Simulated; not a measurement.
Reactions of `[SiH3]B([SiH3])[SiH3]`.

Computed with an electronic-structure code on PBE0-D4/def2-TZVP structures; ΔE is electronic, products minus reactants. CCSD(T)/CBS adds triple-zeta CCSD(T) − MP2 to the extrapolated MP2 energy (def2 sets, frozen cores). This one scheme is used for every species, atoms too. DFT in def2-TZVPP. Open shells (•) are unrestricted, without spin–orbit coupling. For Se outer-core shells are correlated without core-valence functions, so the limit isn't a true one: a few kJ/mol of doubt a bond, and 10 to 20 or more in all where bonds break to atoms. Scalar relativity is left out up to krypton. Each species was taken in one conformer, which may not be the lowest. Close contacts that the SMILES don't draw, and that count in the energies: S···B 2.16 Å in `[SiH3]B([SiH3])C=S`.

```tsv
reaction	B2PLYP (kcal/mol)	PBE0-D4 (kcal/mol)	ωB97X-V (kcal/mol)	HF/CBS(def2) (kcal/mol)
`[SiH3]B([SiH3])[SiH3]` + `C=S` → `[SiH3]B([SiH3])C=S` + SiH₄	-16.4	-17.3	-13.6	-6.3
`[SiH3]B([SiH3])[SiH3]` + `[OH][Al]([OH])[F]` → `[OH][Al]([F])[O][SiH3]` + `[SiH3]B[SiH3]`	-27.3	-21.4	-25.4	-35.4
`[SiH3]B([SiH3])[SiH3]` + `O=C[SiH](O)Cl` → `O=C[SiH](Cl)O[SiH3]` + `[SiH3]B[SiH3]`	-25.8	-20.3	-24.4	-32.9
`[SiH3]B([SiH3])[SiH3]` + `F[SiH2]P` → `F[SiH2]P[SiH3]` + `[SiH3]B[SiH3]`	-6.6	-6.0	-6.4	-7.7
`[SiH3]B([SiH3])[SiH3]` + `NC[SeH]` → `NC([SiH3])[SeH]` + `[SiH3]B[SiH3]`	2.8	5.0	3.3	2.5
`[SiH3]B([SiH3])[SiH3]` + `[F][AlH][SH]` → `[F][AlH][S][SiH3]` + `[SiH3]B[SiH3]`	-14.7	-12.7	-14.1	-17.4
`[SiH3]B([SiH3])[SiH3]` + H₂O → `O[SiH3]` + `[SiH3]B[SiH3]`	-22.3	-16.2	-20.3	-28.2
`[SiH3]B([SiH3])[SiH3]` + H• → `[SiH2]B([SiH3])[SiH3]`• + H₂	-30.9	-30.2	-27.3	-19.3
`[SiH3]B([SiH3])[SiH3]` + H₂ → `[SiH3]B[SiH3]` + SiH₄	-7.2	-3.0	-5.7	-13.7
`[SiH3]B([SiH3])[SiH3]` + `[SiH3][NH][AlH][Cl]` → `[SiH3][N]([SiH3])[AlH][Cl]` + `[SiH3]B[SiH3]`	-13.1	-10.3	-12.8	-16.4
```

Give the CCSD(T)/CBS values in the same order. (An estimate is asked.)

Computed: -14.8, -25.4, -24.5, -6.5, 3.0, -14.3, -19.2, -30.0, -4.6, -13.3 kcal/mol.

Largest T1 diagnostic: 0.021, for `[SiH3]B([SiH3])C=S`.

Wall times of runs on species here (2 to 13 atoms): PBE0-D4/def2-TZVPP single point (21 runs), 0.05 to 16 s each on 2 to 4 threads, plus one NVIDIA H100 GPU for one of the runs; PBE0-D4/def2-TZVP vibrational analysis (19 runs), 0.15 s to 9 min each on 2 to 4 threads, plus one NVIDIA H100 GPU for one of the runs. They ran on various AMD EPYC, Arm Neoverse and Intel Xeon processors (where recorded). Some hosts and some GPUs were shared with other jobs. The program was a development build.
